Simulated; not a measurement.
The numbers below are computed, except where a source is named.
Neutral plutonium, 94 electrons, occupied as [Rn] 5f6 7s1 7p1 (not the ground configuration). Level of theory: scalar-relativistic Kohn-Sham, r2SCAN, spin-polarised, spherical densities, finite nucleus; open shells are filled with parallel spins first (spin-orbit coupling, left out, can overturn this in heavy ions); meta-GGA in the generalised Kohn-Sham scheme; Fermi nuclear charge, rms radius 5.8948 fm (a radial shooting solver on a logarithmic mesh with Libxc functionals). Some entries of the table are withheld. Estimate them.

orbital  occ.  eigenvalue (eV)  r(max) (bohr)  <r> (bohr)
1s up       1        -122310.9       0.007815     0.01322
1s down     1        -122310.9       0.007815     0.01322
2s down     1        -23096.04        0.04671     0.05548
2s up       1        -23096.03        0.04671     0.05548
2p down     3        -19051.42        0.04015     0.05199
2p up       3        -19051.42        0.04015     0.05199
3s up       1        -5886.951         0.1323      0.1431
3s down     1        -5886.129         0.1323      0.1431
3p up       3        -4766.067         0.1356      0.1478
3p down     3        -4765.210         0.1356      0.1478
3d up       5        -3820.320         0.1111      0.1347
3d down     5        -3819.672         0.1111      0.1347
4s up       1        -1526.868         0.2944      0.3092
4s down     1        -1526.466         0.2945      0.3093
4p up       3        -1159.669         0.3154      0.3336
4p down     3        -1159.403         0.3155      0.3337
4d up       5        -798.5068         0.3184      0.3460
4d down     5        -798.1819         0.3184      0.3460
4f up       7        -420.5598         0.2761      0.3406
4f down     7        -419.8717         0.2762      0.3405
5s up       1        -343.0748         0.6105      0.6426
5s down     1        -340.6908         0.6090      0.6403
5p up       3        -229.2756         0.6785      0.7236
5p down     3        -225.8825         0.6762      0.7203
5d up       5        -110.6118         0.7638      0.8460
5d down     5        -106.2798         0.7605      0.8421
6s up       1         -52.6684          1.297       1.417
6s down     1         -48.7499          1.306       1.442
6p up       3         -25.3507          1.554         (1)
6p down     3         -22.5513          1.574         (2)
7s up       1          -5.2630          3.475       4.077
5f up       6              (3)         0.9911         (4)
7p up       1          -1.9628          4.815       5.670
5f down     0              (5)         0.9902         (6)

Answer. 
(1) 6p up <r> (bohr): 1.761
(2) 6p down <r> (bohr): 1.795
(3) 5f up eigenvalue (eV): -4.4076
(4) 5f up <r> (bohr): 1.392
(5) 5f down eigenvalue (eV): -0.0144
(6) 5f down <r> (bohr): 1.521

The calculation behind this took 0.42 s of wall time on one thread (processor not recorded).
